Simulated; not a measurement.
The nuclear charge of the protactinium ion Pa+ is varied continuously with 90 electrons held in [Rn] 5f2 7s2. Method: Dirac Kohn-Sham, PBE, spin-unpolarised, spherical densities, finite nucleus; open shells fill j = l - 1/2 first; Fermi nuclear charge, rms radius 5.6995 fm; computed with a radial shooting solver on a logarithmic mesh with Libxc functionals. By the Hellmann-Feynman theorem dE/dZ = E(electron-nucleus)/Z, the electronic potential at the nucleus (averaged over a nucleus of fixed radius).

Z	E (hartree)	E(electron-nucleus)/Z (hartree)	HOMO	e(HOMO) (eV)	<r> HOMO (bohr)
90.1	-26598.0977	-757.993	5f5/2	-0.415	2.058
90.2	-26673.9703	-759.458	5f5/2	-1.186	1.927
90.3	-26749.9892	-760.922	5f5/2	-2.062	1.839
90.4	-26826.1546	-762.385	5f5/2	-3.010	1.773
90.5	-26902.4663	-763.849	5f5/2	-4.015	1.719
90.6	-26978.9244	-765.314	5f5/2	-5.069	1.673
90.7	-27055.5291	-766.780	5f5/2	-6.166	1.634
90.8	-27132.2805	-768.247	5f5/2	-7.300	1.599
90.9	-27209.1786	-769.716	5f5/2	-8.470	1.568
91	-27286.2238	-771.187	5f5/2	-9.673	1.540
91.1	-27363.4160	-772.659	7s1/2	-10.401	3.720
91.2	-27440.7555	-774.132	7s1/2	-11.105	3.671
91.3	-27518.2425	-775.608	7s1/2	-11.822	3.625
91.4	-27595.8771	-777.085	7s1/2	-12.552	3.581
91.5	-27673.6596	-778.564	7s1/2	-13.295	3.538
91.6	-27751.5900	-780.045	7s1/2	-14.051	3.496
91.7	-27829.6686	-781.528	7s1/2	-14.818	3.456
91.8	-27907.8957	-783.013	7s1/2	-15.598	3.418
91.9	-27986.2713	-784.500	7s1/2	-16.389	3.380
92	-28064.7957	-785.989	7s1/2	-17.192	3.344

The central difference of E at Z = 91 is -771.187 hartree, to compare with the third column; the second derivative is -14.7 hartree. No converged solution with all levels bound was reached at Z = 90.

Time and hardware: 21 timed runs behind this (1 unconverged or failed) lasted 0.25 to 2.4 s of wall time each (median 0.26 s), on one thread (processor not recorded).
